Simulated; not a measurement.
`N[SiH]([AlH2])[SiH3]` + `NC(N)(F)F` → `NC(F)(F)N[SiH3]` + `N[SiH2][AlH2]`  (cleavage of the Si–Si bond)

Calculated with an electronic-structure code (gas phase, PBE0-D4/def2-TZVP geometries, no zero-point term in ΔE). CCSD(T)/CBS adds triple-zeta CCSD(T) − MP2 to the extrapolated MP2 energy (def2 sets, frozen cores). Each species was taken in one conformer, which may not be the lowest.

| level | ΔE (kJ/mol) |
| --- | --- |
| MP2/def2-QZVPP | -53.2 |
| CCSD/CBS(def2) | -48.0 |

Problem. What does CCSD(T)/CBS give? (Best estimate.)

Solution. Computed: -45.3 kJ/mol. The listed levels differ from it by -7.9, -2.7 kJ/mol.

Largest T1 diagnostic among the species: 0.013.

From PBE to PBE0 (25 % exact exchange), in def2-TZVPP and without D4, ΔE moves by −7.0 kJ/mol. In def2-TZVPP, CCSD(T) changes the Hartree–Fock value by +15.8 kJ/mol (the triples alone add +2.7 kJ/mol) and MP2 changes it by +8.4 kJ/mol.

CCSD(T)/CBS has its own doubt, a few kJ/mol and more with outer-core shells, so smaller differences from it don't rank the levels.

Wall-clock times of runs on species here (9 to 12 atoms): PBE0-D4/def2-TZVPP single point (4 runs), 1.2 to 9.6 s each; CCSD(T)/def2-TZVPP single point (4 runs), 40 s to 7.5 min each. They ran on 2 to 4 threads of various AMD EPYC, Arm Neoverse and Intel Xeon processors. The hosts were shared, and the program was a development build.
